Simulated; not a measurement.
Fm3+, configuration [Rn] 5f11.

Method: scalar-relativistic Kohn-Sham, PBEsol, spin-polarised, spherical densities, finite nucleus; open shells are filled with parallel spins first (spin-orbit coupling, left out, can overturn this in heavy ions); Fermi nuclear charge, rms radius 5.89 fm (estimated from 0.836 A^(1/3) + 0.57 fm); computed with a radial shooting solver on a logarithmic mesh with Libxc functionals.

Energy parts (hartree):
| part | energy |
|---|---|
| total | -34683.0619 |
| kinetic | 42369.9876 |
| electron-nucleus | -89164.8650 |
| Hartree | 12653.3581 |
| exchange-correlation | -541.5427 |

Orbitals (lengths in bohr, moments of r in powers of bohr; <r^-3> diverges for s and p1/2):
orbital,occ.,eigenvalue (hartree),<r^-3>
1s down,1,-5238.456,-
1s up,1,-5238.456,-
2s up,1,-1013.206,-
2s down,1,-1013.205,-
2p up,3,-814.8789,68300
2p down,3,-814.8781,68300
3s up,1,-263.2814,-
3s down,1,-263.2652,-
3p up,3,-209.2581,17120
3p down,3,-209.2409,17130
3d up,5,-168.2270,1750
3d down,5,-168.2132,1750
4s up,1,-70.99506,-
4s down,1,-70.98423,-
4p up,3,-53.40621,4706
4p down,3,-53.39683,4705
4d up,5,-37.77932,445.4
4d down,5,-37.76882,445.4
4f up,7,-21.97335,102.8
4f down,7,-21.95742,102.8
5s up,1,-17.18029,-
5s down,1,-17.13195,-
5p up,3,-11.53444,1217
5p down,3,-11.47402,1221
5d up,5,-6.18136,96.88
5d down,5,-6.11257,97.21
6s up,1,-3.31034,-
6s down,1,-3.25243,-
6p up,3,-1.97222,193.5
6p down,3,-1.93168,188.9
5f up,7,-1.31224,12.11
5f down,4,-1.24675,11.98

The highest occupied level is 5f down at -33.926 eV. The spin density at the nucleus is -10.37 e/bohr^3 (1s 0.02, 2s -2.62, 3s -15.18, 4s 13.04, 5s -48.86, 6s 43.23).

The run behind this took 0.36 s of wall time on one thread (processor not recorded).
